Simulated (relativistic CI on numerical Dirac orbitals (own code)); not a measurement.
**What each ingredient does to the levels of Mc XXXIX**

Base calculation: Dirac-Coulomb-Breit CI, separate exchange-only KLI orbitals for each configuration, QED by a radiative potential, unscaled Slater integrals.

Configuration list (outside the closed core [Kr] 4d10): 4f14.5s2.5p6.5d9, 4f14.5s2.5p6.5d8.5f, 4f14.5s2.5p5.5d10, 4f14.5s2.5p6.5d8.6s, 4f14.5s2.5p6.5d8.5g, 4f14.5s2.5p5.5d9.5f, 4f14.5s.5p6.5d10, 4f14.5s2.5p6.5d7.5f.6s, 4f14.5s2.5p6.5d8.6p, 4f14.5s2.5p5.5d9.5g, 4f14.5s.5p6.5d9.5f, 4f14.5s2.5p6.5d7.6s.6p, 4f14.5s2.5p6.5d7.5f.5g, 4f14.5s2.5p6.5d8.6d, 4f14.5s2.5p5.5d9.6s, 4f14.5s.5p6.5d9.5g, 4f14.5s2.5p6.5d8.6f, 4f14.5s2.5p6.5d8.7s, 4f14.5s2.5p5.5d9.6p, 4f14.5s2.5p6.5d8.7p, 4f13.5s2.5p6.5d10, 4f14.5p6.5d10.5f, 4f14.5p6.5d10.6p, 4f14.5s2.5p6.5d7.6s2, 4f14.5s2.5p6.5d6.5f.6s2, 4f14.5s2.5p6.5d6.5g.6s2, 4f14.5s2.5p5.5d7.5f.6s2, 4f14.5p6.5d10.6s, 4f14.5p5.5d10.5f.6s, 4f14.5p6.5d10.5g, 4f14.5p5.5d10.5f.5g, 4f14.5p6.5d9.6s2, 4f14.5p6.5d8.5f.6s2, 4f14.5p5.5d10.6s2, 4f14.5p6.5d8.5g.6s2, 4f14.5p5.5d9.5f.6s2. Double excitations out of closed p, d and f shells are left out; levels of such configurations are missing from the list, as are those of other unlisted configurations, and high levels can miss mixing partners.

Variants: (1) configuration mixing switched off. Shifts of the energy above 4f14.5s2.5p6.5d9 2D_5/2, in cm⁻¹, for the lowest level and the first level of each name with at least 55 % of one term (blank where a level changes its place among those of its configuration and J or its character, or is not in the variant):

```
                       Level     Base    Δ(1)
     4f14.5s2.5p6.5d9 2D_5/2        0       0
     4f14.5s2.5p6.5d9 2D_3/2   358470   -2897
4f14.5s2.5p6.5d8.5f 4I°_15/2  1812948   -2193
4f14.5s2.5p6.5d8.5f 4H°_13/2  1826879   -1307
 4f14.5s2.5p6.5d8.5f 4F°_3/2  2048276   -3505
4f14.5s2.5p6.5d8.5f 4I°_11/2  2083767   -2130
4f14.5s2.5p6.5d8.5f 2K°_13/2  2102249   -1848
  4f14.5s2.5p6.5d8.6s 4F_9/2  2143370  -11681
4f14.5s2.5p6.5d8.5f 2I°_11/2  2156213   +1050
  4f14.5s2.5p6.5d8.6s 2F_7/2  2163944   -9978
4f14.5s2.5p6.5d8.5f 4I°_13/2  2170947   -2206
4f14.5s2.5p6.5d8.5f 2K°_15/2  2191932   -1900
```

At this charge energies of transitions that change n are usually good to better than 1 %, and those within a shell (Δn = 0) to a few per cent.

Ionisation energy from the two ground configurations alone: base 1406.09 eV.

LS names give the leading component of a level, which can be under half, so a name can repeat, a term be missing and a line seem to break the LS rules.

Cost: two timed runs behind this took 18 s of wall time each, on one thread of AMD EPYC 7R43 (Zen 3). The hosts were shared, so the times are rough.
